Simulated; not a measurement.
Spin states of [HSiO]+ (H bound to Si, not the O-protonated isomer SiOH+), started from a rough xTB geometry. Each multiplicity (1, 3) was relaxed separately from this start (or a copy with other small noise):

```xyz
3

O      1.4497    -0.0606     0.0292
Si    -0.0143     0.0214    -0.0165
H     -1.4354     0.0392    -0.0127
```

Charge 1. Energies are electronic, without zero-point terms. Only these multiplicities were tried. The multiplicity alone is fixed; the spatial state is the one that the search reached.

### Question
Which multiplicity is lowest with PBE0/def2-TZVP (unrestricted), and by how much?

### Answer
Singlet < triplet. The singlet lies lowest; the triplet follows 43.5 kcal/mol above it.

```
state    ΔE (kcal/mol)  <S²>  point group     bonding  Hessian
-------  -------------  ----  -----------  ----------  -------
singlet            0.0  0.00          C∞v  same bonds  minimum
triplet           43.5  2.01           Cs  same bonds  minimum
```

- singlet: distances H3–Si2 1.485 Å.
- triplet: distances H3–Si2 1.509 Å.
